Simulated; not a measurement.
All-electron atom: C IV in [He] 2s0.5 2p0.5 (fractional occupations, a model configuration).

All-electron calculation, non-relativistic Kohn-Sham, B86b exchange with PBE correlation, spin-polarised, spherical densities, point nucleus; open shells are filled with parallel spins first. Program: a radial shooting solver on a logarithmic mesh with Libxc functionals.

Energy parts (eV):
| part | energy |
|---|---|
| total | -941.965 |
| kinetic | 940.491 |
| electron-nucleus | -2030.305 |
| Hartree | 256.062 |
| exchange-correlation | -108.214 |

Orbitals (lengths in bohr, moments of r in powers of bohr; <r^-3> diverges for s and p1/2; r(90%) holds 90 % of the orbital's charge):
[
 {"orbital": "1s up", "occ.": "1", "eigenvalue (eV)": "-331.6950", "r(90%)": "0.484", "<r^-3>": "-", "<r^2>": "0.09833"},
 {"orbital": "1s down", "occ.": "1", "eigenvalue (eV)": "-330.5948", "r(90%)": "0.482", "<r^-3>": "-", "<r^2>": "0.09776"},
 {"orbital": "2s up", "occ.": "0.5", "eigenvalue (eV)": "-57.2617", "r(90%)": "1.96", "<r^-3>": "-", "<r^2>": "1.903"},
 {"orbital": "2p up", "occ.": "0.5", "eigenvalue (eV)": "-49.1957", "r(90%)": "1.92", "<r^-3>": "3.530", "<r^2>": "1.720"}
]

The highest occupied level is 2p up at -49.196 eV. Summed over all electrons, <r^2> = 2.008 bohr^2, which gives a Langevin (diamagnetic) susceptibility term of -1.59 x 10^-6 cm^3/mol.

The calculation behind this took 0.1 s on one thread (processor not recorded).
